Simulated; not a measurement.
Species: GeH₂Br, charge 0, doublet. GeH2Br (SMILES [GeH2][Br], doublet).
B3LYP-D3(BJ)/def2-TZVP minimum from the program:
```
Ge
H 1 1.5513
H 1 1.5513 2 111.24
Br 1 2.3348 2 106.65 3 -115.93
```
Charge 0, spin multiplicity 2.

Total energies in aug-cc-pVDZ, 13 correlated electrons, 28 frozen orbitals. Radicals and triplets start from unrestricted determinants; spin-orbit coupling is neglected. Cores are frozen in correlated methods (noble-gas shells, and filled d and f shells in the p block). No relativity. Spin-orbit terms, left out, reach several kcal/mol for Br and I, and more for heavier atoms.

| method | program | energy (Eh) | minus CCSDT(Q) (mEh) |
|---|---|---|---|
| HF | unnamed code | -4648.89823 | 243.79 |
| MP2 | unnamed code | -4649.10411 | 37.91 |
| CCSD | unnamed code | -4649.13410 | 7.93 |
| CCSD(T) | unnamed code | -4649.14066 | 1.36 |
| CCSDT(Q) | unnamed code | -4649.14202 | 0.00 |

Rough core times of the program's runs on a shared machine: CCSD(T) under 20 s, CCSDT(Q) 4 min.
